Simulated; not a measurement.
Harmonic frequencies (cm⁻¹) at PBE0-D4/def2-TZVP from the program: 136, 223, 290, 325, 372, 401, 634, 685, 697, 729, 776, 848, 897, 909, 997, 1125, 1410, 1574, 1762, 2286, 3161, 3261, 3625, 3727.

Each molecule was computed in one conformer, which needn't be the lowest.

(1) Which molecule is it?
A. `[SiH3]C1O[SiH2]1`
B. `N/C=[CH]/[AlH][F]`
C. `C=C1O[SiH]1N`
D. `CO[SiH2]C#N`

Answers

(1) C.

Wall times of runs on species here: PBE0-D4/def2-TZVP vibrational analysis (4 runs), 91 s to 3.2 min each. They ran on 2 to 4 threads of various AMD EPYC and Arm Neoverse processors. Shared hosts; development build.
